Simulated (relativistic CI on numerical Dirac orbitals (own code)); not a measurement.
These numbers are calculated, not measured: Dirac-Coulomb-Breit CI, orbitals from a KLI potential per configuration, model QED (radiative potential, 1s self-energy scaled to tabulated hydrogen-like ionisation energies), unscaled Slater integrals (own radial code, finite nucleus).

The strongest absorption lines from the ground level of an ion, among the configurations computed and to levels below about 1880 eV (vacuum wavelength in nm, gf): 0.77892 (0.61), 1.1555 (4.1), 1.1638 (0.99), 1.2000 (1.1), 2.4725 (4), 2.6234 (1.1), 2.6715 (1.9), 2.7741 (0.55).

Q: Which ion is it?
A. Hs LXXII
B. Fl LXXVIII
C. No LXVI
D. Cm LX

A: A. Hs LXXII has 37 electrons and the ground level 4s2 4p6 4d 2D_3/2; the strongest line goes to 4s2 4p5 4d2 2D°_3/2. The pattern of lines fixes the number of electrons, and along that sequence the line energies rise steadily with the charge (about as its square where n changes within one kind of shell, about linearly where n is kept but much faster in heavy ions where fine structure, which grows about as Z⁴, sets the gap, and irregularly where shells cross), which fixes Z. Configurations outside the model, such as inner-shell arrays, can give stronger lines. At this charge energies of transitions that change n are usually good to better than 1 %, and those within a shell (Δn = 0) to a few per cent.

LS names give the leading component of a level, which can be under half, so a name can repeat, a term be missing and a line seem to break the LS rules.

Timing: the calculation behind this needed 2.5 s on one thread of Arm Neoverse N1. The host was shared, so the time is rough.
